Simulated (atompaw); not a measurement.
# Te: PAW (atompaw) pseudisation with PBE, scalar-relativistic reference atom.

```
Element                 : tellurium (Te)
Generator               : atompaw 4.2.0.5
Type                    : PAW
Functional              : PBE
Relativity              : scalar-relativistic
Frozen core             : [Ar] 3d10
Valence charge          : 24
Reference configuration : 4s2 4p6 4d10 5s2 5p4
Partial waves           : 4s (bound): rc 1.45 bohr; 5s (bound): rc 1.50 bohr; 4p (bound): rc 1.05 bohr; 5p (bound): rc 1.50 bohr; 4d (bound): rc 1.50 bohr; 4d channel at -1.85 Ry: rc 1.45 bohr
Local potential         : troulliermartins scheme with l = 3 at 0.5 Ry, radius 1.05 bohr
Core correction         : smooth core density matched at 1.05 bohr
Augmentation charge     : sinc compensation charge, radius 1.45 bohr; PAW radius 1.50 bohr; waves and projectors: custom polynom2 7 10 vanderbiltortho
```

All-electron outer shells of the reference configuration (PBE, scalar-relativistic, ld1.x):

| shell | level (eV) | outermost node (bohr) | outermost maximum (bohr) |
| --- | --- | --- | --- |
| 3p | -803.91 | 0.13 | 0.29 |
| 3d | -560.05 | – | 0.24 |
| 4s | -164.39 | 0.38 | 0.70 |
| 4p | -114.41 | 0.38 | 0.74 |
| 4d | -41.65 | 0.36 | 0.81 |
| 5s | -15.11 | 0.91 | 1.80 |
| 5p | -5.95 | 1.00 | 2.17 |

Calculated quality:

| Item | Value |
| --- | --- |
| Ghost test | ghost state, extra bound levels that the all-electron valence spectrum of the same l lacks: s at -65.0 eV; a true bound ghost makes a file unfit for plane-wave use (spherical-Bessel basis up to 400 Ry, 20 bohr box) |
| Lowest eigenvalue of the overlap operator | 0.59 (p channel) |
| Overlap eigenvalues printed by atompaw (projector basis) | 0.0682, 0.877, 1.14, 71.6, 363, 3.62e+03 |
| Share of each valence orbital outside the PAW sphere | 4s 1 %, 5s 80 %, 4p 2 %, 5p 91 %, 4d 9 % |

Generation and tests took about 3 s on one core of a shared server CPU.
